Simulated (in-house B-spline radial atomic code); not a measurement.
Whole-atom quantities along the 65-electron series, configuration [Kr] 4d10 4f14 5s2 5p3. Computed with a B-spline radial code for spherical atoms: non-relativistic Hartree-Fock, average of the configuration, point nuclei.

This level leaves out relativity, spin-orbit splitting included, which matters for heavy ions.

```csv
ion,Z,E/Z² (Eh),Σ<r²> (bohr²),n(0)/Z³ (bohr⁻³),Lamb diamagnetic shielding (ppm),repulsion over attraction
W9+,74,-2.7876,18.869,0.71583,8641.4,0.15254
Re10+,75,-2.8011,17.632,0.71622,8788.78,0.15142
Os11+,76,-2.8143,16.535,0.71661,8935.99,0.15028
Ir12+,77,-2.8273,15.554,0.71698,9083.05,0.14913
Pt13+,78,-2.84,14.672,0.71736,9229.97,0.14797
Au14+,79,?,?,?,?,?
Hg15+,80,-2.8649,13.146,0.71808,9523.5,0.14564
Tl16+,81,-2.877,12.482,0.71844,9670.12,0.14448
Pb17+,82,-2.8889,11.872,0.71879,9816.67,0.14332
Bi18+,83,-2.9006,11.311,0.71913,9963.15,0.14217
Po19+,84,-2.912,10.792,0.71946,10109.6,0.14102
At20+,85,?,?,?,?,?
Rn21+,86,-2.9344,9.865,0.72012,10402.2,0.13874
Fr22+,87,-2.9453,9.4494,0.72044,10548.5,0.13762
Ra23+,88,?,?,?,?,?
Ac24+,89,-2.9666,8.6987,0.72106,10840.9,0.1354
```

Q: Fill in the row of Au14+.

A: E/Z² (Eh): -2.8526; Σ<r²> (bohr²): 13.873; n(0)/Z³ (bohr⁻³): 0.71772; Lamb diamagnetic shielding (ppm): 9376.79; repulsion over attraction: 0.14681.

Q: Fill in the row of At20+.

A: E/Z² (Eh): -2.9233; Σ<r²> (bohr²): 10.311; n(0)/Z³ (bohr⁻³): 0.71979; Lamb diamagnetic shielding (ppm): 10255.9; repulsion over attraction: 0.13988.

Q: Fill in the row of Ra23+.

A: E/Z² (Eh): -2.956; Σ<r²> (bohr²): 9.0615; n(0)/Z³ (bohr⁻³): 0.72075; Lamb diamagnetic shielding (ppm): 10694.7; repulsion over attraction: 0.1365.

Q: With what power of Z does the column «Σ<r²> (bohr²)» change over this range?

A: A fit of the logarithm of its size against log Z from Z = 74 to 89 has slope -4.16. Unscreened non-relativistic hydrogenic orbitals would give -2.

Timing: 16 timed runs behind this needed 0.07 to 0.25 s of wall time each (median 0.12 s), on one thread (processor not recorded).
